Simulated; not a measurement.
Reaction (formal exchange of groups at the Si–Si bond): `B[SiH]([SiH3])[SiH3]` + `C/N=C/NC` → `C/N=C/N[SiH3]` + `B[SiH](C)[SiH3]`

Gas-phase electronic energies from the program, PBE0-D4/def2-TZVP geometries. CCSD(T)/CBS is the MP2 limit (def2-TZVPP, def2-QZVPP) plus CCSD(T) − MP2 in def2-TZVPP, frozen cores. Double bonds are as drawn, so ΔE can hold a change between cis and trans. DFT in def2-TZVPP. B3LYP here is the variant with VWN-RPA as its local correlation; programs differ in this. One conformer a species, not always the lowest.

```
             level  ΔE (kJ/mol)  difference from CCSD(T)/CBS
            PBE-D4        -80.8                         21.1
         r2SCAN-D4        -94.9                          7.0
          B3LYP-D4        -97.1                          4.8
           ωB97X-V        -96.3                          5.6
           ωB97M-V       -105.4                         -3.5
               PBE        -80.4                         21.5
            r2SCAN        -94.8                          7.1
              PBE0        -85.8                         16.1
             B3LYP        -96.4                          5.5
     HF/def2-TZVPP       -108.6                         -6.7
SCS-MP2/def2-TZVPP       -108.4                         -6.5
CCSD(T)/def2-TZVPP       -100.5                          1.4
     HF/def2-QZVPP       -109.8                         -7.9
      HF/CBS(def2)       -109.9                         -8.0
     MP2/CBS(def2)       -110.2                         -8.3
    CCSD/CBS(def2)       -103.7                         -1.8
       CCSD(T)/CBS       -101.9                            0
```

Largest T1 diagnostic among the species: 0.015.

From PBE to PBE0 (25 % exact exchange), in def2-TZVPP and without D4, ΔE moves by −5.4 kJ/mol.

CCSD(T)/CBS has its own doubt, a few kJ/mol and more with outer-core shells, so smaller differences from it don't rank the levels.

Wall-clock times of runs on species here (13 atoms): PBE-D4/def2-TZVPP single point (4 runs), 2.4 to 2.9 s each; r2SCAN-D4/def2-TZVPP single point (4 runs), 4.5 to 5.5 s each; wB97X-V/def2-TZVPP single point (4 runs), 7 to 9 s each; wB97M-V/def2-TZVPP single point (4 runs), 9.5 to 13 s each; PBE0-D4/def2-TZVP relaxation (4 runs), 26 to 42 s each; PBE0-D4/def2-TZVP vibrational analysis (3 runs), 2.6 to 3.6 min each. They ran on 4 threads of various Arm Neoverse and Intel Xeon processors. The hosts were shared, so the times are rough. The program was a development build.
